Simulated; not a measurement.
`CO[SiH](C)N` + `[OH][GaH][OH]` → `C[O][GaH][OH]` + `CO[SiH2]N`  (substitution at a C–Si bond)

Calculated with an electronic-structure code (gas phase, PBE0-D4/def2-TZVP geometries, no zero-point term in ΔE). CCSD(T)/CBS is the MP2 limit (def2-TZVPP, def2-QZVPP) plus CCSD(T) − MP2 in def2-TZVPP, frozen cores. This one scheme is used for every species. For Ga outer-core shells are correlated without core-valence functions, which leaves a few kJ/mol of doubt a bond. Scalar relativity is left out up to krypton. One conformer a species, not always the lowest.

`CO[SiH](C)N`:

Cartesian coordinates in Å:
```
C -0.364 0.294 1.962
O 0.013 -0.819 1.191
Si 0.384 -0.724 -0.413
C -1.081 -0.136 -1.402
N 1.682 0.329 -0.776
H -1.358 0.662 1.681
H 0.353 1.118 1.861
H -0.396 -0.005 3.011
H 0.773 -2.119 -0.728
H -1.965 -0.734 -1.172
H -0.885 -0.216 -2.474
H -1.320 0.909 -1.182
H 2.622 0.174 -0.455
H 1.542 1.268 -1.104
```

`[OH][GaH][OH]`:

Z-matrix (Å, degrees):
```
Ga
O 1 1.777
O 1 1.786 2 112.5
H 1 1.547 2 121.7 3 180.0
H 2 0.960 1 112.6 3 0.0
H 3 0.959 1 114.9 2 -180.0
```

`C[O][GaH][OH]`:

Cartesian coordinates in Å:
```
C 1.017 -1.025 0.480
O 0.778 -0.337 -0.726
Ga -0.544 0.823 -0.928
O -1.522 1.016 0.554
H 0.948 -2.105 0.307
H 0.310 -0.760 1.273
H 2.029 -0.804 0.835
H -0.770 1.553 -2.271
H -2.246 1.640 0.475
```

`CO[SiH2]N`:

```xyz
11

C    -1.400   -0.534   -0.865
O    -0.180    0.105   -1.147
Si    0.742    0.814    0.016
N     1.347   -0.212    1.237
H    -1.253   -1.423   -0.241
H    -2.099    0.138   -0.351
H    -1.854   -0.845   -1.808
H    -0.077    1.828    0.734
H     1.864    1.396   -0.753
H     0.864   -0.353    2.108
H     2.046   -0.915    1.070
```

```json
{"species": "`CO[SiH](C)N`", "CCSD(T)/CBS(def2) energy (Eh)": "-500.56049"}
{"species": "`[OH][GaH][OH]`", "CCSD(T)/CBS(def2) energy (Eh)": "-2076.15156"}
{"species": "`C[O][GaH][OH]`", "CCSD(T)/CBS(def2) energy (Eh)": "-2115.38867"}
{"species": "`CO[SiH2]N`", "CCSD(T)/CBS(def2) energy (Eh)": "-461.28168"}
```

(1) Work out ΔE.

Largest T1 diagnostic among the species: 0.015.

## Answers

(1) ΔE = (-2115.38867) + (-461.28168) − (-500.56049) − (-2076.15156) = 0.04170 Eh = +109.5 kJ/mol.

The D4 term adds +3.2 kJ/mol with B3LYP and +1.9 kJ/mol with PBE0; it sums over pairs of atoms, weighted by their polarisabilities, and B3LYP, whose exchange is more repulsive, gets the larger term. In def2-TZVPP, CCSD(T) changes the Hartree–Fock value by +13.3 kJ/mol (the triples alone add +0.8 kJ/mol) and MP2 changes it by +20.0 kJ/mol.

B3LYP here is the variant with VWN-RPA as its local correlation; programs differ in this.

Wall-clock times of runs on species here (6 to 14 atoms): PBE0-D4/def2-TZVPP single point (4 runs), 1.1 to 3.4 s each on 2 to 4 threads, plus one NVIDIA H100 GPU for one of the runs; CCSD(T)/def2-TZVPP single point (4 runs), 3.7 to 15 s each on 2 to 4 threads, plus one NVIDIA H100 GPU for 3 of the runs; CCSD(T)/def2-QZVPP single point (2 runs), 20 to 30 s each on one NVIDIA H100 GPU, with 2 threads; PBE0-D4/def2-TZVP vibrational analysis (2 runs), 31 s to 2.4 min each on 2 to 4 threads, plus one NVIDIA H100 GPU for one of the runs. They ran on AMD EPYC 7R13 or Arm Neoverse V1. The hosts and some GPUs were shared, and the program was a development build.
